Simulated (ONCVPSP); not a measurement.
## Pu: one change to an ONCV potential, before and after

Pu (Z = 94), optimised norm-conserving Vanderbilt (ONCV), made with ONCVPSP 4.0.1 (PBE, scalar-relativistic). Core [Xe] 4f14 5d10 6s2, reference 5f6 6p6 7s2. Waves: 7s: rc 3.70 bohr, ncon 4, nbas 8, qcut 1.5 1/bohr, 2 projectors, debl 3.9 Ha; 6p: rc 1.90 bohr, ncon 4, nbas 8, qcut 3.7 1/bohr, 1 projector; d scattering state at 0.23 Ha: rc 3.70 bohr, ncon 4, nbas 7, qcut 2.9 1/bohr, 2 projectors, debl 2 Ha; 5f: rc 1.20 bohr, ncon 4, nbas 8, qcut 10.1 1/bohr, 1 projector. Local part: polynomial inside 1.00 bohr (lpopt 3, dvloc0 0 Ha). Core correction: polynomial model core, fcfact 0.15.

In the d channel the program set the typed energies aside and used -0.048, 1.952 Ha.

Change: all radii but the core radius scaled by about 1.20 (s 4.44, p 2.28, d 4.44, f 1.44 bohr); local potential polynomial inside 1.20 bohr (lpopt 3, dvloc0 0 Ha). In the d channel the program set the typed energies aside and used -0.048, 1.952 Ha.

Cutoffs: the cutoffs (Ha) at which the residual kinetic energy of the hardest occupied pseudo-wave falls to 1 and 0.1 mHa per electron; they do not see the model core or the augmentation charge, which bear on the density cutoff. Errors are all-electron minus pseudo energies relative to the spin-unpolarised reference configuration.

**Question.** What does the change do?

**Answer.** The potential gets softer (67 Ha and 175 Ha → 45 Ha and 53 Ha); the bound ghosts move from d, p, s to s; the lowest positive-energy flag moves from s at 126.5 eV to d at 38.5 eV; the number of tests with a reliable result goes from 3 to 0. A larger radius leaves more room for a smooth pseudo-wave, so fewer plane waves are needed.

```csv
quantity,base,changed
"cutoff, loose",67 Ha,45 Ha
"cutoff, tight",175 Ha,53 Ha
loose cutoff by channel,"s 3.1 Ha, p 46 Ha, f 67 Ha","s 1.3 Ha, p 5.7 Ha, f 45 Ha"
bound ghosts,"s, p, d",s
GHOST(+) flags under 300 eV,s at 126.5 eV,d at 38.5 eV
tests with a reliable result,3 of 4,0 of 4
"rms error of d²Exc/dni dnj with the model core, mHa",3.10,3.22
```

 A true bound ghost makes a file unfit for plane-wave use even where its test errors are small: the radial tests pick states by their node count and pass the ghost by.

Timing: two timed runs behind this needed 4.1 s of wall time each, on one thread (processor not recorded).
